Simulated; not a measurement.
One change: `[AlH2][CH2][SiH3]` becomes `F[SiH2][CH2][AlH2]`.

PBE0-D4/def2-TZVP geometries, multiplicity 1. Each molecule was computed in one conformer, which needn't be the lowest.

```tsv
property	`[AlH2][CH2][SiH3]`
size of the dipole moment (ωB97M-V/def2-TZVPP) / D	1.06
HOMO energy (PBE/def2-TZVPP) / eV	-6.86
HOMO–LUMO gap (PBE0/def2-TZVPP) / eV	6.59
HOMO–LUMO gap (B3LYP/def2-TZVPP) / eV	6.17
size of the dipole moment (PBE/def2-TZVPP) / D	1.06
HOMO energy (B3LYP/def2-TZVPP) / eV	-7.87
```

(1) Give the same properties after the change, and the shifts. (An estimate is asked.)

## Answers

(1) The calculation gave: 
```tsv
property	`F[SiH2][CH2][AlH2]`	shift
size of the dipole moment (ωB97M-V/def2-TZVPP) / D	1.43	0.37
HOMO energy (PBE/def2-TZVPP) / eV	-7.22	-0.36
HOMO–LUMO gap (PBE0/def2-TZVPP) / eV	6.77	0.18
HOMO–LUMO gap (B3LYP/def2-TZVPP) / eV	6.32	0.15
size of the dipole moment (PBE/def2-TZVPP) / D	1.36	0.30
HOMO energy (B3LYP/def2-TZVPP) / eV	-8.26	-0.39
```

With PBE0 the HOMO falls by 0.41 eV and the LUMO falls by 0.24 eV, so the gap widens by about 0.17 eV. PBE moves the HOMO by -0.36 eV and ωB97M-V by -0.43 eV. Dipoles are sizes alone; their direction can turn.

B3LYP here is the variant with VWN-RPA as its local correlation; programs differ in this.

Positive LUMOs are unbound, so they and the gaps depend on the basis.

Wall times of runs on species here (10 atoms): PBE0-D4/def2-TZVPP single point (2 runs), 1.7 to 4.3 s each; B97M-V/def2-TZVPP single point (2 runs), 4.6 to 13 s each; PBE0-D4/def2-TZVP relaxation (2 runs), 10 to 46 s each; PBE0-D4/def2-TZVP vibrational analysis (2 runs), 61 s to 2.9 min each. They ran on 2 threads of Arm Neoverse V1 or Intel Xeon 6975P-C. The hosts were shared, and the program was a development build.
